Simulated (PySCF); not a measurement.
## Badger's rule along the third period: bonds to At

r²SCAN in PySCF with def2-SVP on every atom (core potentials on At), for the lowest determinant that a PBE0 search found; no spin–orbit coupling. Badger's rule says that Re = d + c·k^(−1/3) for bonds between atoms of fixed rows.

```csv
molecule,state (unpaired electrons),Re (Å),k (mdyn/Å)
AtCl,singlet (closed shell),2.474,2.10
PAt,triplet (π ↑↑),2.508,?
AlAt,singlet (closed shell),2.649,?
MgAt,doublet (σ ↑),2.705,?
NaAt,singlet (closed shell),2.811,0.670
```

Problem. Fix c and d from AtCl and NaAt.

Solution. c = (2.811 − 2.474)/(0.67^(−1/3) − 2.1^(−1/3)) = 0.931, d = 2.474 − c·2.1^(−1/3) = 1.747 Å.

Problem. Predict k of the others and set the computed values beside them.

Solution. 

```tsv
molecule	k by the rule	k computed	difference (%)
PAt	1.83	1.77	3
AlAt	1.10	1.19	-8
MgAt	0.918	0.992	-7
```

The rule misses by 6 % on average, well for two fitted constants.

Spin–orbit coupling is left out, which matters for elements this heavy, above all for dissociation energies. States were picked by a PBE0 search and need not be the measured ground states.
